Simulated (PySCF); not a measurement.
**Telling isomers of C6H10Cl2OSi apart by NMR**

PySCF calculation with GFN2-xTB structure and shielding tensors at PBE0/pcSseg-1 (GIAO); relativity neglected, single conformer, one averaged value for each set of equivalent atoms, isolated molecule.

Shifts are taken against calculated references (same method and geometry level): ¹H (σref 31.72) and ¹³C (σref 186.93) against TMS. Where no couplings were computed, multiplicities follow the n + 1 count of equivalent neighbours, and m marks all less simple cases (inequivalent or close neighbours, rings, F or P nearby). Shifts are as computed. Against solution values, carbons near 30 ppm lie about +3 ppm off and those near 130 ppm about +5 ppm; carbons on Cl a further +6 ppm. Of 1309 compounds with measured shifts, 239 miss one by over three times the rms of a fit or turn the order of signals round; such compounds aren't used in these exercises. Carbons bonded to Cl come out too deshielded.

(1) Tabulate the signals of `O=C(/C=C\C(Cl)Cl)CC[SiH3]`, `CC(=O)[C@@H]1C[C@]1([SiH3])C(Cl)Cl` and their relative energies.

(2) What is the quickest way to tell O=C(/C=C\C(Cl)Cl)CC[SiH3] from CC(=O)[C@@H]1C[C@]1([SiH3])C(Cl)Cl?

Answers

(1) 
```tsv
SMILES	carbon types	δC	δH	E rel. (kcal/mol)
O=C(/C=C\C(Cl)Cl)CC[SiH3]	1×C 3×CH 2×CH2	211.8, 153.0, 128.3, 78.5, 45.0, 4.3	8.35 (d, 1H), 6.33 (m, 1H), 6.12 (d, 1H), 4.15 (t, 3H), 2.77 (t, 2H), 0.77 (m, 2H)	2.3
CC(=O)[C@@H]1C[C@]1([SiH3])C(Cl)Cl	2×C 2×CH 1×CH2 1×CH3	211.9, 89.7, 36.5, 36.3, 32.9, 24.4	6.08 (s, 1H), 4.17 (s, 3H), 2.44 (s, 3H), 2.17 (m, 1H), 1.82 (m, 1H), 1.03 (m, 1H)	0.0
```

Energies are electronic energies at PBE0/pcSseg-1 on these geometries, without zero-point or thermal terms, each for the one conformer computed, which needn't be the lowest.

(2) Both give the same number of carbon signals, but DEPT or the intensities differ. The first has a β carbon of a C=C–C=O unit (CH) at 153.0 ppm, the second a methyl carbon α to a carbonyl (CH3) at 36.3 ppm. Their most deshielded carbons lie at 211.8 and 211.9 ppm. In the proton spectra the most deshielded non-exchanging signals are 8.35 (d, 1H) and 6.08 (s, 1H).

Run times: of two timed runs behind this (PBE0/pcSseg-1 NMR shielding; inputs of 20 atoms), the shorter took 1.9 min of wall time and the longer 2.4 min, on one thread of Arm Neoverse N1 or Intel Xeon at 2.5 GHz. The hosts were shared, so the times are rough.
